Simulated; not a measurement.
A geometry optimisation was started from the structure below. Si6, start arrangement: linear chain.

```xyz
6

Si     0.0000     0.0000    -5.3968
Si     0.0000     0.0000    -3.2381
Si     0.0000     0.0000    -1.0794
Si     0.0000     0.0000     1.0794
Si     0.0000     0.0000     3.2381
Si     0.0000     0.0000     5.3968
```
Charge 0, spin multiplicity 1.

Calculation: PBE0-D3(BJ)/def2-TZVP, restricted.

After 5 energy evaluations the energy has fallen by 0.050 eV and the network of the start is kept, and the end is a linear chain Si–Si–Si–Si–Si–Si. The end point (D∞h): saddle of order 3, 208i, 110i, 76i cm⁻¹ (smaller imaginary values count as noise). The lowest imaginary mode moves mainly Si4, Si3. The symmetry of the start probably held the run here.
Followed downhill from there, the structure relaxes by a further 5.84 eV and now the atoms rearrange to a network that is planar, 9 bonds (2 Si with 2 neighbours, 2 Si with 3 neighbours, 2 Si with 4 neighbours). Newly counted as bonds: Si1–Si3 (4.28 → 2.21 Å), Si2–Si4 (4.23 → 2.43 Å), Si3–Si5 (4.23 → 2.43 Å), Si4–Si6 (4.28 → 2.21 Å). The end point (C2h): first-order saddle, 53i cm⁻¹. The lowest imaginary mode moves mainly Si2, Si5, Si6, Si1.
Pushed off the saddle, the structure relaxes by a further 0.020 eV and now the bonds are those of the previous point: three-dimensional, 9 bonds (2 Si with 2 neighbours, 2 Si with 3 neighbours, 2 Si with 4 neighbours) (now against before: another conformation, Si–Si–Si–Si torsions 12/13° against 0°). The end point (C2): minimum.

Final geometry:
Distances (Å): Si1–Si2 2.328, Si1–Si3 2.216, Si2–Si3 2.427, Si2–Si4 2.387, Si3–Si4 2.373, Si3–Si5 2.387, Si4–Si5 2.427, Si4–Si6 2.216, Si5–Si6 2.328; angles (°): Si2–Si1–Si3 64.5, Si1–Si2–Si3 55.5, Si1–Si2–Si4 113.4, Si3–Si2–Si4 59.1, Si1–Si3–Si2 60.0, Si1–Si3–Si4 118.3, Si1–Si3–Si5 171.7, Si2–Si3–Si4 59.6, Si2–Si3–Si5 117.1, Si4–Si3–Si5 61.3, Si2–Si4–Si3 61.3, Si2–Si4–Si5 117.1, Si2–Si4–Si6 171.7, Si3–Si4–Si5 59.6, Si3–Si4–Si6 118.3, Si5–Si4–Si6 60.0, Si3–Si5–Si4 59.1, Si3–Si5–Si6 113.4, Si4–Si5–Si6 55.5, Si4–Si6–Si5 64.5.

The multiplicity was held at 1; other spin states were not compared, and one may lie lower. At the first point: This linear structure has bending modes that are not degenerate, as happens for one component of a Π or Δ state; one real determinant describes such a state only in part, and the triplet of the same configuration is expected lower. Bonds are judged by distance (1.2 times the sum of covalent radii, 1.32 for bridging hydrogen, 1.5 where pieces are held stiffly; atoms across a flat four-ring of two O, N, S or halogen bridges, and doubly bridged s-block atoms, are not joined).
